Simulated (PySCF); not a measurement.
## Unknown compound

The spectra below were simulated for a compound C5H9NOSi.

1H NMR (400 MHz, computed): δ 6.18 (m, 1H), 6.16 (m, 1H), 5.40 (m, 1H), 5.12 (s, 3H), 3.57 (s, 3H).

13C{1H} NMR (computed): δ 147.4, 115.7, 110.5, 89.4, 32.0.

No solvent, one conformer, non-relativistic, equivalent nuclei averaged. GIAO PBE0/pcSseg-1 shieldings; structure optimised with GFN2-xTB; PySCF.

δ = σ(ref) − σ, references computed at the same level: 1H and 13C against TMS.

Question: Which of these isomers gave the spectra?
A. C[Si](C)(C=O)CC#N
B. CCO[SiH2]/C=C/C#N
C. C#C[SiH2]OC/C=N\C
D. Cn1cccc1O[SiH3]
E. N#C[C@H]1CC[SiH2]OC1

Answer: D. 

- The formula gives 3 degrees of unsaturation (1 ring in the answer).
- 5 carbon signals for 5 carbons: no two carbons are equivalent.
- Carbon types of the structure: 1 × C, 3 × CH, 1 × CH3, leaving 3 H on heteroatoms.
- δC 147.4: aromatic carbon bearing oxygen; the electronegative substituent deshields the carbon that carries it.
- δC 115.7: aromatic CH next to a ring nitrogen; it is ortho or para to a lone-pair donor and shielded by resonance.
- δC 110.5, 89.4: aromatic CH.
- δC 32.0: methyl carbon bonded to N; pulled downfield by the heteroatom.
- δH 6.16, 5.40: hydrogen on an aromatic CH.

The others: CCO[SiH2]/C=C/C#N has carbons computed at 159.0, 124.4, 122.7, 63.3, 20.4, with a different DEPT pattern; N#C[C@H]1CC[SiH2]OC1 would give 9 signals for carbon-bound and other non-exchanging H, not 5; C#C[SiH2]OC/C=N\C has carbons computed at 173.9, 104.3, 87.0, 64.0, 39.9, with a different DEPT pattern; C[Si](C)(C=O)CC#N would give 4 carbon signals, not 5.

Shifts are as computed. Against solution values, carbons near 30 ppm lie about +3 ppm off and those near 130 ppm about +5 ppm. Of 1309 compounds with measured shifts, 239 miss one by over three times the rms of a fit or turn the order of signals round; such compounds aren't used in these exercises. Multiplicities follow the n + 1 count of equivalent neighbours, as no J values were calculated; m marks all less simple cases, F and P coupling included.

Time and hardware: 5 timed runs behind this (PBE0/pcSseg-1 NMR shielding; inputs of 17 atoms) took 21 to 81 s of wall time each (median 53 s), on one thread of various Arm Neoverse and Intel Xeon processors. The hosts were shared, so the times are rough.
